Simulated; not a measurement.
Results of a calculation; reference values are marked as such.
Ar II, 17 electrons, occupied as [Ne] 3s2 3p5 (the NIST ground configuration). Level of theory: non-relativistic Kohn-Sham, PBE, spin-unpolarised, spherical densities, point nucleus (a radial shooting solver on a logarithmic mesh with Libxc functionals).

Normalised radial functions P(r) = r R(r), r in bohr:

r,2p,3s,3p
0.01047,0.0183,0.1231,0.0057
0.01331,0.0289,0.1482,0.0090
0.01692,0.0452,0.1758,0.0141
0.0215,0.0701,0.2042,0.0219
0.02734,0.1077,0.2306,0.0336
0.03475,0.1632,0.2507,0.0508
0.04418,0.2431,0.2580,0.0756
0.05616,0.3547,0.2442,0.1100
0.0714,0.5044,0.2002,0.1559
0.09076,0.6947,0.1178,0.2133
0.1154,0.9201,-0.0051,0.2792
0.1455,1.1537,-0.1542,0.3434
0.185,1.3779,-0.3151,0.3955
0.2352,1.5348,-0.4391,0.4106
0.2989,1.5707,-0.4703,0.3623
0.38,1.4515,-0.3609,0.2296
0.4831,1.1866,-0.0986,0.0093
0.6142,0.8362,0.2698,-0.2723
0.7807,0.4924,0.6405,-0.5579
0.9925,0.2341,0.8913,-0.7750
1.262,0.0853,0.9334,-0.8558
1.604,0.0223,0.7734,-0.7806
2.039,0.0039,0.5102,-0.5929
2.592,0.0004,0.2640,-0.3722
3.295,0.0000,0.1040,-0.1895
4.189,0.0000,0.0294,-0.0746
5.325,0.0000,0.0055,-0.0211

2p: eigenvalue -243.69 eV, 0 radial nodes, <r> = 0.377 bohr, 90 % of the charge inside 0.624 bohr. 3s: eigenvalue -36.454 eV, 2 radial nodes at r = 0.114, 0.518 bohr, <r> = 1.37 bohr, 90 % of the charge inside 2.07 bohr. 3p: eigenvalue -22.132 eV, 1 radial node at r = 0.487 bohr, <r> = 1.55 bohr, 90 % of the charge inside 2.42 bohr.

The calculation behind this took 0.07 s of wall time on one thread (processor not recorded).
